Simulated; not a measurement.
Abridged output of a molecular run:

```
Functional definition: HF
2410 factors; integrals over basis functions are off by at most 1.3e-3 eV
mean field evaluation 1: about -61823.6945 eV, gradient 4.5e1 eV
mean field evaluation 2: about -61823.7070 eV, gradient 4.5e1 eV
mean field evaluation 4: about -61830.0583 eV, gradient 5.4e0 eV
mean field evaluation 8: about -61830.1460 eV, gradient 8.7e-2 eV
mean field evaluation 16: about -61830.1306 eV, gradient 1.7e0 eV
mean field -61830.14604026 eV, -2272.2159570014 hartree, gradient 1.7e-6 eV, S^2 0.000000; 0 other end points of the search recorded, 0 dependent functions left out
18 core orbitals not correlated: weight in the atoms' cores, before any rotation towards them, 1.000 or more for the frozen orbitals, at most 0.000 for the correlated occupied ones
reference -61830.14604026 eV, -2272.2159570014 hartree; 32, 32 occupied and 183, 183 virtual orbitals, 2410 factors
second order -39.37869565 eV of doubles, -0.00000000 eV of singles
cycle   1  -40.42463080 eV  change    -1.0e0 eV  update   1.5e-1
cycle   2  -41.59200209 eV  change    -1.2e0 eV  update   4.7e-2
cycle   3  -41.83351664 eV  change   -2.4e-1 eV  update   2.2e-2
cycle   4  -41.83718114 eV  change   -3.7e-3 eV  update   6.5e-3
cycle   5  -41.83757688 eV  change   -4.0e-4 eV  update   2.4e-3
cycle   6  -41.83760531 eV  change   -2.8e-5 eV  update   7.4e-4
cycle   7  -41.83751266 eV  change    9.3e-5 eV  update   2.8e-4
cycle   8  -41.83746503 eV  change    4.8e-5 eV  update   1.0e-4
cycle   9  -41.83747413 eV  change   -9.1e-6 eV  update   4.2e-5
perturbative correction -1.56931609 eV, -0.0576713026 hartree
Total energy: -61873.55283048 eV, -2273.8111271197 hartree
```

Its atoms:

```xyz
25

C     0.2641    2.0257    3.3229
C    -0.6427    1.8633    2.3607
C    -0.4264    2.0713    0.9085
Ga    0.0478    0.2673    0.2023
C     1.8797   -0.0759   -0.5106
C     1.4995    0.6189   -1.7621
C     0.6414    0.1449   -2.6784
C    -1.2982   -1.2084    0.1712
C    -0.7553   -2.4952   -0.3119
C    -1.0264   -3.0733   -1.4789
H     0.0320    1.8115    4.3589
H     1.2634    2.3918    3.1059
H    -1.6277    1.4953    2.6464
H     0.4040    2.7532    0.7134
H    -1.3230    2.4499    0.4142
H     2.7125    0.3852    0.0128
H     2.0329   -1.1470   -0.6368
H     1.8482    1.6445   -1.8740
H     0.2586   -0.8707   -2.6225
H     0.3446    0.7457   -3.5290
H    -1.6379   -1.2875    1.2104
H    -2.1522   -0.8773   -0.4258
H    -0.0467   -2.9913    0.3504
H    -0.5627   -4.0088   -1.7676
H    -1.7294   -2.6333   -2.1804
```

Task: Which basis set was used?
A. def2-TZVPPD
B. def2-SVP
C. cc-pV(T+d)Z
D. def2-TZVPP

Result: B. It gives 233 functions.

Task: Write the keys of the input that set method, charge and spin (a neutral closed shell needs none for the last two).

Result: 
```yaml
correlation: {method: ccsd_t}
```

Wall-clock times of runs on this molecule (25 atoms): CCSD(T)/def2-SVP single point, 5.5 s; CCSD(T)/def2-TZVPP single point, 91 s. They ran on one NVIDIA H100 GPU, with 4 threads of AMD EPYC 7R13. The hosts and some GPUs were shared, so the times are rough. The program was a development build.
